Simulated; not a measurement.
Values are calculated unless marked as measured or tabulated.
Ne IV, 7 electrons, occupied as [He] 2s2 2p3 (the NIST ground configuration). Code: a radial shooting solver on a logarithmic mesh with Libxc functionals. Model: non-relativistic Kohn-Sham, r2SCAN, spin-unpolarised, spherical densities, point nucleus; meta-GGA in the generalised Kohn-Sham scheme.

Normalised radial functions P(r) = r R(r), r in bohr:

r	1s	2p
0.008303	0.4647	0.0023
0.01014	0.5573	0.0035
0.01239	0.6656	0.0051
0.01513	0.7910	0.0075
0.01848	0.9344	0.0110
0.02257	1.0957	0.0161
0.02757	1.2734	0.0235
0.03367	1.4639	0.0340
0.04113	1.6606	0.0489
0.05023	1.8537	0.0698
0.06135	2.0290	0.0988
0.07494	2.1687	0.1383
0.09153	2.2522	0.1909
0.1118	2.2589	0.2595
0.1365	2.1719	0.3461
0.1668	1.9845	0.4515
0.2037	1.7048	0.5738
0.2488	1.3590	0.7090
0.3039	0.9897	0.8478
0.3741	0.6344	0.9783
0.457	0.3639	1.0703
0.5582	0.1796	1.1079
0.6817	0.0734	1.0741
0.8327	0.0239	0.9645
1.017	0.0059	0.7918
1.242	0.0011	0.5841
1.517	0.0001	0.3789
1.853	0.0000	0.2106
2.263	0.0000	0.0973
2.765	0.0000	0.0360

1s: eigenvalue -920.96 eV, 0 radial nodes, <r> = 0.158 bohr, 90 % of the charge inside 0.282 bohr. 2p: eigenvalue -80.967 eV, 0 radial nodes, <r> = 0.756 bohr, 90 % of the charge inside 1.25 bohr.

Run time: the calculation behind this took 0.03 s on one thread (processor not recorded).
